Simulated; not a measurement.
Bonds to the group Y in Y-Bi(OH)2. Isolated molecules, 0 K electronic values unless said otherwise. Each species was relaxed from one start; no search for lower structures was made at this level. In the def2 sets, heavy atoms carry core potentials. Strings in code marks are SMILES.

Calculation: PBE-D3(BJ)/def2-TZVP // PBE0-D3(BJ)/def2-SVP. All candidates: neutral, multiplicity 1.

```
Property         Result
-------------  --------
HOMO–LUMO gap   4.49 eV
HOMO           -6.45 eV
LUMO           -1.97 eV
```

**Question.** Name which member has these values.
A. `C=[CH][Bi]([OH])[OH]`
B. `[CH3][Bi]([OH])[OH]` (O–Bi–O–H torsion 65°, O–Bi–O–H torsion -65°)
C. `C[C](C)(C)[Bi]([OH])[OH]`
D. `[OH][Bi]([OH])[c]1ccccc1`

**Answer.** D, `[OH][Bi]([OH])[c]1ccccc1`. The others give `[CH3][Bi]([OH])[OH]` (O–Bi–O–H torsion 65°, O–Bi–O–H torsion -65°): 4.92 eV, -6.40 eV, -1.48 eV; `C[C](C)(C)[Bi]([OH])[OH]`: 3.93 eV, -5.54 eV, -1.61 eV; `C=[CH][Bi]([OH])[OH]`: 4.15 eV, -6.20 eV, -2.05 eV
